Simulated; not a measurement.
Species: Hs III. Configuration: [Rn] 5f14 6d5 7s1.

Calculated with a radial shooting solver on a logarithmic mesh with Libxc functionals: Dirac Kohn-Sham, PBE, spin-unpolarised, spherical densities, point nucleus; open shells are shared between the two j in proportion to 2j + 1.

Energy parts (eV):
| part | energy |
|---|---|
| total | -1169104.67 |
| kinetic | 1633024.11 |
| electron-nucleus | -3203868.38 |
| Hartree | 419538.26 |
| exchange-correlation | -17798.66 |

Orbitals (lengths in bohr, moments of r in powers of bohr; r(90%) holds 90 % of the orbital's charge):
| orbital | occ. | eigenvalue (eV) | r(90%) | <r^2> | small-component weight |
|---|---|---|---|---|---|
| 1s1/2 | 2 | -174516.2 | 0.0198 | 0.0001581 | 1.90e-01 |
| 2s1/2 | 2 | -34850.81 | 0.0692 | 0.002267 | 4.63e-02 |
| 2p1/2 | 2 | -33721.54 | 0.0589 | 0.001494 | 4.65e-02 |
| 2p3/2 | 4 | -24854.47 | 0.0759 | 0.002648 | 3.59e-02 |
| 3s1/2 | 2 | -9243.484 | 0.169 | 0.01492 | 1.62e-02 |
| 3p1/2 | 2 | -8741.617 | 0.161 | 0.01317 | 1.61e-02 |
| 3p3/2 | 4 | -6614.511 | 0.193 | 0.01917 | 1.30e-02 |
| 3d3/2 | 4 | -5894.799 | 0.171 | 0.01409 | 1.29e-02 |
| 3d5/2 | 6 | -5516.709 | 0.179 | 0.01562 | 1.22e-02 |
| 4s1/2 | 2 | -2592.532 | 0.350 | 0.06739 | 6.23e-03 |
| 4p1/2 | 2 | -2358.654 | 0.349 | 0.06600 | 6.11e-03 |
| 4p3/2 | 4 | -1761.716 | 0.407 | 0.09056 | 4.91e-03 |
| 4d3/2 | 4 | -1415.719 | 0.405 | 0.08660 | 4.68e-03 |
| 4d5/2 | 6 | -1316.160 | 0.420 | 0.09371 | 4.43e-03 |
| 4f5/2 | 6 | -861.0422 | 0.405 | 0.08152 | 4.08e-03 |
| 4f7/2 | 8 | -832.2213 | 0.412 | 0.08468 | 3.97e-03 |
| 5s1/2 | 2 | -656.8626 | 0.686 | 0.2653 | 2.29e-03 |
| 5p1/2 | 2 | -556.5836 | 0.707 | 0.2787 | 2.18e-03 |
| 5p3/2 | 4 | -391.2282 | 0.826 | 0.3810 | 1.69e-03 |
| 5d3/2 | 4 | -250.2814 | 0.899 | 0.4397 | 1.46e-03 |
| 5d5/2 | 6 | -226.5446 | 0.938 | 0.4778 | 1.36e-03 |
| 6s1/2 | 2 | -124.0133 | 1.45 | 1.170 | 6.29e-04 |
| 6p1/2 | 2 | -90.6495 | 1.58 | 1.382 | 5.33e-04 |
| 5f5/2 | 6 | -64.0877 | 1.21 | 0.7386 | 9.12e-04 |
| 6p3/2 | 4 | -59.8530 | 1.94 | 2.060 | 3.58e-04 |
| 5f7/2 | 8 | -59.5987 | 1.25 | 0.7784 | 8.72e-04 |
| 6d3/2 | 2 | -24.3660 | 2.74 | 3.833 | 1.90e-04 |
| 7s1/2 | 1 | -23.9106 | 3.56 | 6.929 | 1.06e-04 |
| 6d5/2 | 3 | -22.1000 | 2.92 | 4.342 | 1.67e-04 |

The highest occupied level is 6d5/2 at -22.100 eV. The density falls to 0.001 e/bohr^3 at r = 4.00 bohr.

Run time: the calculation behind this took 0.23 s on one thread (processor not recorded).
